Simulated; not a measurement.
The nobelium ion No80+, configuration [Ar] 3d4.

Calculated with a radial shooting solver on a logarithmic mesh with Libxc functionals: scalar-relativistic Kohn-Sham, PBE, spin-unpolarised, spherical densities, point nucleus.

Energy parts (hartree):
part                       energy
total                 -28922.7189
kinetic                37621.9589
electron-nucleus      -69178.3521
Hartree                 2944.6083
exchange-correlation    -310.9341

Orbitals (lengths in bohr, moments of r in powers of bohr; r(90%) holds 90 % of the orbital's charge):
| orbital | occ. | eigenvalue (hartree) | <r^2> | r(90%) |
|---|---|---|---|---|
| 1s | 2 | -5781.475 | 0.0001913 | 0.0217 |
| 2s | 2 | -1323.114 | 0.002794 | 0.0759 |
| 2p | 6 | -1100.542 | 0.002665 | 0.0763 |
| 3s | 2 | -503.2817 | 0.01682 | 0.178 |
| 3p | 6 | -440.8790 | 0.01843 | 0.188 |
| 3d | 4 | -401.5408 | 0.01497 | 0.174 |
| 4s | 0 | -258.8929 | 0.06130 | 0.330 |
| 4p | 0 | -234.5621 | 0.06819 | 0.349 |

The highest occupied level is 3d at -10926.5 eV. The density falls to 0.001 e/bohr^3 at r = 0.43 bohr. Summed over all electrons, <r^2> = 0.2261 bohr^2, which gives a Langevin (diamagnetic) susceptibility term of -0.179 x 10^-6 cm^3/mol. For comparison, the ionisation energy in NIST's Atomic Spectra Database is 11200 eV (theoretical). In exact Kohn-Sham theory the highest level is minus the ionisation energy, but local and semilocal functionals leave it too shallow, through self-interaction and a potential that decays too fast; potentials with the right tail come closer.

Beside tabulated values, note that spin-unpolarised runs miss the spin-polarisation part of the exchange energy of open shells, and scalar-relativistic runs lack spin-orbit coupling.

Time and hardware: the run behind this needed 0.08 s on one thread (processor not recorded).
